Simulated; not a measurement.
`B[SiH2]CBr`. The species carries charge 0 and has multiplicity 1. The structure was optimised at the PBE0-D4/def2-TZVP level. It is one conformer, not always the lowest.

```xyz
10

B    -0.054   -1.490   -1.225
Si    0.241   -0.431    0.459
C    -0.219    1.388    0.291
Br    0.098    2.338    1.960
H    -0.471   -1.017   -2.242
H     0.198   -2.660   -1.229
H    -0.571   -1.026    1.558
H     1.678   -0.523    0.843
H     0.374    1.895   -0.469
H    -1.274    1.526    0.054
```

(1) What is the dipole moment at r2SCAN/def2-TZVPP? (Estimate.)

(2) And with PBE, B3LYP, ωB97M-V? (Best estimate.)

(3) Give the Mulliken charges with r2SCAN, ωB97M-V, PBE in def2-TZVPP. (Best estimate.)

Results:

(1) Computed: 2.03 D, with components (-0.41, -0.79, -1.83) D in this frame, pointing from negative to positive charge.

(2) The program gave: PBE 1.84 D, B3LYP 2.02 D, ωB97M-V 2.04 D.

(3) Computed: 
```json
{"atom": "B1", "r2SCAN": "-0.03", "ωB97M-V": "-0.17", "PBE": "-0.04"}
{"atom": "Si2", "r2SCAN": "0.22", "ωB97M-V": "0.12", "PBE": "0.12"}
{"atom": "C3", "r2SCAN": "-0.18", "ωB97M-V": "-0.33", "PBE": "-0.23"}
{"atom": "Br4", "r2SCAN": "-0.14", "ωB97M-V": "-0.10", "PBE": "-0.13"}
{"atom": "H5", "r2SCAN": "0.02", "ωB97M-V": "0.10", "PBE": "0.04"}
{"atom": "H6", "r2SCAN": "0.02", "ωB97M-V": "0.09", "PBE": "0.04"}
{"atom": "H7", "r2SCAN": "-0.06", "ωB97M-V": "-0.01", "PBE": "-0.04"}
{"atom": "H8", "r2SCAN": "-0.06", "ωB97M-V": "-0.01", "PBE": "-0.04"}
{"atom": "H9", "r2SCAN": "0.11", "ωB97M-V": "0.16", "PBE": "0.14"}
{"atom": "H10", "r2SCAN": "0.11", "ωB97M-V": "0.16", "PBE": "0.14"}
```

B3LYP here is the variant with VWN-RPA as its local correlation; programs differ in this.

Wall-clock times of runs on this molecule (10 atoms): PBE0-D4/def2-TZVPP single point, 3.2 s; wB97M-V/def2-TZVPP single point, 12 s; PBE0-D4/def2-TZVP relaxation, 28 s. They ran on 4 threads of Arm Neoverse V2. The hosts were shared, and the program was a development build.
